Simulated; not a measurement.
trans-V(NHMe2)2Cl4 (C₄H₁₄Cl₄N₂V). The state is a doublet with charge 0. Geometry r2SCAN-D4/def2-SVP.

Cartesian coordinates in Å:
```
C -0.4597 -1.8995 2.4349
C 1.7036 -2.2367 1.3569
C -1.6982 2.2501 -1.3401
C 0.4462 1.8877 -2.4475
Cl 0.6965 -1.2294 -1.7874
Cl -0.6845 1.2212 1.7897
Cl 2.1185 0.7641 0.3466
Cl -2.1118 -0.7596 -0.3589
N 0.3058 -1.8076 1.1800
N -0.3026 1.8069 -1.1817
V 0.0029 -0.0007 -0.0016
H -0.1308 -2.4401 0.5017
H -1.5050 -1.6264 2.2434
H -0.0422 -1.1936 3.1650
H -0.4060 -2.9244 2.8423
H 1.7412 -3.2557 1.7806
H 2.2156 -2.2144 0.3868
H 2.2117 -1.5394 2.0362
H 0.1503 2.4365 -0.5114
H -2.1981 2.2313 -0.3636
H -2.2219 1.5591 -2.0139
H -1.7310 3.2701 -1.7616
H 0.3937 2.9110 -2.8592
H 1.4921 1.6084 -2.2689
H 0.0139 1.1811 -3.1683
```

B3LYP takes the VWN-RPA correlation. Single mean-field runs in def2-TZVP are fitted with def2-universal-jkfit.

Estimate the α-spin orbital energies around the gap (eV) with HF/STO-3G, PBE-D4/def2-TZVP, B3LYP-D4/def2-TZVP, PBE0-D4/def2-SVP, PBE0-D4/def2-TZVP.


```csv
orbital,HF/STO-3G,PBE-D4/def2-TZVP,B3LYP-D4/def2-TZVP,PBE0-D4/def2-SVP,PBE0-D4/def2-TZVP
HOMO−9,-11.12,-8.05,-9.24,-9.40,-9.57
HOMO−8,-11.02,-7.75,-9.14,-9.30,-9.47
HOMO−7,-10.99,-7.66,-8.83,-8.98,-9.13
HOMO−6,-10.12,-7.62,-8.80,-8.97,-9.08
HOMO−5,-9.98,-7.12,-8.23,-8.35,-8.48
HOMO−4,-9.63,-7.02,-8.07,-8.17,-8.35
HOMO−3,-9.18,-6.87,-7.90,-7.94,-8.16
HOMO−2,-9.08,-6.76,-7.78,-7.82,-8.04
HOMO−1,-8.95,-6.25,-7.27,-7.48,-7.59
HOMO,-8.84,-5.20,-7.20,-7.36,-7.55
LUMO,3.45,-4.95,-4.40,-4.20,-4.22
LUMO+1,3.56,-4.76,-4.26,-4.06,-4.10
LUMO+2,4.85,-2.72,-2.41,-2.16,-2.24
LUMO+3,5.64,-2.55,-2.09,-1.87,-1.92
LUMO+4,12.18,-0.25,0.22,0.71,0.50
LUMO+5,13.10,0.31,0.81,1.71,1.14
β HOMO,-8.90,-6.27,-7.31,-7.40,-7.59
β LUMO,4.55,-4.40,-3.78,-3.46,-3.54
```

Time and hardware: 5 timed runs behind this (inputs of 25 atoms) needed 1.8 to 6 s of wall time each (median 4.7 s), on one NVIDIA H100 GPU, with 2 threads of AMD EPYC 7R13. Of these: B3LYP-D4/def2-TZVP single point, 4.3 s; PBE0-D4/def2-TZVP single point, 4.7 s; PBE-D4/def2-TZVP single point, 4.7 s; PBE0-D4/def2-SVP single point, 6 s. Each time covers all that its run computed. The hosts and some GPUs were shared with other jobs. The program was a development build.
